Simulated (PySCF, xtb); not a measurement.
C4H7NSi, SMILES C1C=C[SiH2]C=N1.

GFN2-xTB in xtb at its own geometry gives an orbital gap of 2.58 eV and a dipole moment of 1.33 D.

Geometry optimised at PBE0-D3(BJ)/def2-SVP. The structure was generated by enumeration, and PubChem lists no compound with its InChIKey, so it may never have been made. The values are those of a single conformer.

### Question
What does PBE/def2-TZVP (PySCF) give? (Estimate from the structure and the level; the computed values follow.)

### Answer
gap 3.46 eV (levels -5.32 and -1.85 eV), dipole 1.39 D.
